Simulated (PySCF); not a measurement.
**Checking a proposed structure**

A compound C3H9FSi2 gives the data below (simulated from a calculation) and was assigned the structure `F/C=C(\[SiH3])C[SiH3]`.

¹³C{¹H} NMR (computed): δ 174.7 (C), 136.8 (CH), 89.7 (CH2).

¹H NMR (400 MHz, computed): δ 6.79 (m, 1H), 5.47 (m, 2H), 4.27 (s, 3H), 4.00 (d, 3H).

Theory: structure optimised with GFN2-xTB, σ from GIAO-PBE0/pcSseg-1, in PySCF 2.14.0 with density-fitted response routines (a single conformation, in vacuum, non-relativistic Hamiltonian, rapidly exchanging positions averaged).

δ = σ(ref) − σ, references computed at the same level: ¹H, ¹³C vs TMS.

**Question.** Compare with the shifts computed for the proposed structure, pairing carbons in order of shift.

**Answer.** Atom-mapped SMILES (the numbers label the heavy atoms): `[F:1]/[CH:2]=[C:3](\[SiH3:4])[CH2:5][SiH3:6]`. Hydrogens are named by the atom that carries them.

```tsv
atom	computed for proposal	given list	difference
C2	164.4	174.7	-10.3
C3	115.3	136.8	-21.5
C5	14.7	89.7	-75.0
```

The rms difference is 45.5 ppm and the largest -75.0 ppm at C5 (allylic sp3 CH2 bonded to Si). The carbon types in order of shift don't match either: CH, C, CH2 for the proposal against C, CH, CH2 in the data. The proposal doesn't fit.

**Question.** Which isomer fits?

**Answer.** SMILES FC/C([SiH3])=C\[SiH3].

- Carbon types of the structure: 1 × C, 1 × CH, 1 × CH2, leaving 6 H on heteroatoms.
- δC 174.7: fully substituted alkene carbon.
- δC 136.8: alkene CH; as expected for a trigonal carbon in a double bond.
- δC 89.7: allylic sp3 CH2 bonded to F; deshielded by the electronegative neighbour.
- δH 5.47: hydrogen on an allylic sp3 CH2 bonded to F; its carbon carries F, hence the downfield position.

Other isomers checked: C=C(F)[Si@H](C)[SiH3] (rms 57.2 ppm).

The shifts were computed for this structure.

Splittings by ¹⁹F in the carbon and heteronuclear signals aren't shown, as no couplings were computed. Shifts are as computed. Against solution values, carbons near 30 ppm lie about +3 ppm off and those near 130 ppm about +5 ppm. Of 1211 compounds with measured shifts, 218 miss one by over three times the rms of a fit or turn the order of signals round; such compounds aren't used in these exercises. Multiplicities follow the n + 1 count of equivalent neighbours, as no J values were calculated; m marks all less simple cases, F and P coupling included.

Run times: 3 timed runs behind this (PBE0/pcSseg-1 NMR shielding; inputs of 15 atoms) took 28 to 54 s of wall time each, on one thread of Arm Neoverse N1 or Arm Neoverse V1 (where recorded). Some hosts were shared with other jobs, which can slow a run.
